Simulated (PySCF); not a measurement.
Cartesian coordinates in Å; atom numbers follow the order of the lines, from 1:
```xyz
14

C    -2.742    0.221    0.134
N    -1.430   -0.100   -0.352
C    -0.547    0.811   -0.405
Si    1.199    0.373   -0.978
C     2.291    0.103    0.557
N     3.338    0.753    0.876
H    -3.485   -0.029   -0.640
H    -2.973   -0.422    0.999
H    -2.866    1.282    0.428
H    -0.780    1.850   -0.072
H     1.807    1.509   -1.741
H     1.149   -0.862   -1.811
H     1.977   -0.695    1.259
H     3.550    1.470    0.170
```

Geometry: PBE0-D3(BJ)/def2-SVP; GIAO absolute shieldings from PySCF 2.14.0 with density-fitted response routines, gas phase, non-relativistic, averaged over equivalent atoms.

At PBE0/6-31G (74 basis functions, 5.9 s wall time on 1 thread of an Arm Neoverse V2, shared host):
```
   atoms  σ (ppm)
      C5     20.9
      C3     35.7
      C1    143.7
      N6   -174.9
      N2   -165.7
     Si4    464.4
     H14    18.85
     H13    22.78
     H10    23.36
 H11/H12    28.13
H7/H8/H9    28.47
```

**Question.** What do these become at wB97X-D/pcSseg-1?

**Answer.** 
```
   atoms  σ at wB97X-D/pcSseg-1  change
      C5                   -8.9   -29.8
      C3                    8.1   -27.6
      C1                  126.7   -17.0
      N6                 -196.0   -21.1
      N2                 -201.7   -36.0
     Si4                  396.1   -68.3
     H14                  18.70   -0.15
     H13                  22.41   -0.37
     H10                  23.01   -0.35
 H11/H12                  27.09   -1.04
H7/H8/H9                  27.68   -0.79
```

The largest change is at Si4 (silicon bonded to 2 C, 2 H). Cost: 149 basis functions, 16 s wall time on 1 thread of an Arm Neoverse V2, shared host. The order of the carbon signals is the same at both levels.
